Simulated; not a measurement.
`C=C[SiH](O)O` + HI → `C=C[SiH](O)I` + H₂O  (ligand exchange at the Si–O bond)

Calculated with an electronic-structure code (gas phase, PBE0-D4/def2-TZVP geometries, no zero-point term in ΔE). CBS: MP2 limit from def2 TZ/QZ plus the TZ coupled-cluster correction, frozen cores. This one scheme is used for every species. DFT in def2-TZVPP. B3LYP here is the variant with VWN-RPA as its local correlation; programs differ in this. HSE06 is defined as in plane-wave codes. Elements past krypton have def2 core potentials. For I outer-core shells are correlated without core-valence functions, which leaves a few kJ/mol of doubt a bond. Each species was taken in one conformer, which may not be the lowest.

```
             level  ΔE (kJ/mol)  difference from CCSD(T)/CBS
            B97M-V         27.5                         14.6
        r2SCAN0-D4         16.4                          3.5
          HSE06-D4          8.2                         -4.7
          BHLYP-D4         21.2                          8.3
           ωB97M-V         20.9                          8.0
            revPBE          9.9                         -3.0
              PBE0         12.7                         -0.2
             B3LYP         27.0                         14.1
           r2SCAN0         17.7                          4.8
             BHLYP         30.3                         17.4
      MP2/def2-SVP         20.6                          7.7
     CCSD/def2-SVP         27.7                         14.8
SCS-MP2/def2-TZVPP         21.2                          8.3
SCS-MP2/def2-QZVPP         15.4                          2.5
     MP2/CBS(def2)          2.6                        -10.3
    CCSD/CBS(def2)         15.8                          2.9
       CCSD(T)/CBS         12.9                            0
```

Largest T1 diagnostic among the species: 0.012.

The D4 term adds −7.1 kJ/mol with B3LYP and −3.9 kJ/mol with PBE0; it sums over pairs of atoms, weighted by their polarisabilities, and B3LYP, whose exchange is more repulsive, gets the larger term. Leaving LDA and LC-ωPBE aside and taking each functional with its dispersion term where it has one, the values, not all of them listed here, spread over 22.4 kJ/mol, from revPBE-D4 to CAM-B3LYP-D4. LDA lies +6.8 kJ/mol from PBE without D4. From BLYP to BHLYP (50 % exact exchange), in def2-TZVPP and without D4, ΔE moves by +3.3 kJ/mol.

CCSD(T)/CBS has its own doubt, a few kJ/mol and more with outer-core shells, so smaller differences from it don't rank the levels.

Wall-clock times of runs on species here (2 to 11 atoms): revPBE-D4/def2-TZVPP single point (4 runs), 0.2 to 1.9 s each on 2 to 4 threads; BHLYP-D4/def2-TZVPP single point (4 runs), 0.25 to 3.1 s each on 2 to 4 threads; B3LYP-D4/def2-TZVPP single point (4 runs), 0.25 to 4.6 s each on 2 to 4 threads; LC-wPBE/def2-TZVPP single point, 2.5 s on 4 threads; PBE0-D4/def2-TZVP relaxation (4 runs), 0.8 to 45 s each on 2 to 4 threads; CCSD(T)/def2-TZVPP single point (4 runs), 0.3 s to 4.1 min each on 2 to 4 threads. The processor was Arm Neoverse V2 (where recorded). Some hosts were shared, and the program was a development build.
